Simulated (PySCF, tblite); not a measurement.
Isomers of C7H9 (doublet state), one GFN2-xTB conformer each. Single-point energies are computed at B3LYP/pcH-1 (PySCF, gas phase, no added dispersion term), electronic only. GFN2-xTB treats the open shell by occupation alone, and not every SCF solution was tested for stability.

Question: Rank them by B3LYP/pcH-1 energy, lowest first (kJ/mol).
A. `[CH2:1]=[CH:2]/[C:3]([CH3:4])=[C:5]1\[CH:6][CH2:7]1` (doublet state) with C1–C2–C3–C4 0°
B. `[CH2:1]=[C:2][C:3](=[CH2:4])[CH:5]1[CH2:6][CH2:7]1` (doublet state) with C2–C3–C5–C6 -144°
C. `[CH3:1]/[C:2]=[CH:3]\[CH2:4][C:5]1=[CH:6][CH2:7]1` (doublet state) with C2–C3–C4–C5 112°, C3–C4–C5–C6 88°
D. `[CH2:1]=[CH:2][C:3]([CH3:4])[CH:5]1[CH:6]=[CH:7]1` (doublet state) with C1–C2–C3–C4 -179°, C2–C3–C5–C6 -26°

Answer: A (0.0), B (11.6), D (64.8), C (153.1).

Neighbours under 21 kJ/mol apart (C=C/C(C)=C1\[CH]C1 and C=[C]C(=C)C1CC1) can change places with a better method, another conformer or zero-point energy. GFN2-xTB itself gives, in the same order: 0.0, 0.5, 64.2, 156.2. Both levels put the same isomer lowest; measured from each level's own lowest isomer, the values differ by up to 11.1 kJ/mol (C=[C]C(=C)C1CC1: 0.5 against 11.6).

Q: What happens when harmonic zero-point energies from GFN2-xTB frequencies are added?

A: 
| SMILES | ZPE (kJ/mol) | electronic (kJ/mol) | with ZPE (kJ/mol) |
| --- | --- | --- | --- |
| C=C/C(C)=C1\[CH]C1 | 341.7 | 0.0 | 0.0 |
| C=[C]C(=C)C1CC1 | 342.7 | 11.6 | 12.6 |
| C=C[C](C)C1C=C1 | 340.2 | 64.8 | 63.3 |
| C/[C]=C\CC1=CC1 | 340.3 | 153.1 | 151.7 |

The zero-point energies span 2.5 kJ/mol. The order is unchanged.

Q: As an exercise, what shares would exp(−E/RT) give at 2000 K from these electronic energies alone (no entropy, no degeneracies)?

A: RT = 16.629 kJ/mol: C=C/C(C)=C1\[CH]C1 65.9 %, C=[C]C(=C)C1CC1 32.8 %, C=C[C](C)C1C=C1 1.3 %, C/[C]=C\CC1=CC1 under 0.1 %.

Wall times with 16 atoms in the input: PySCF (4 runs), 53 to 65 s each. They ran on one thread of Arm Neoverse V1 or Arm Neoverse V2. The hosts were shared with other jobs.
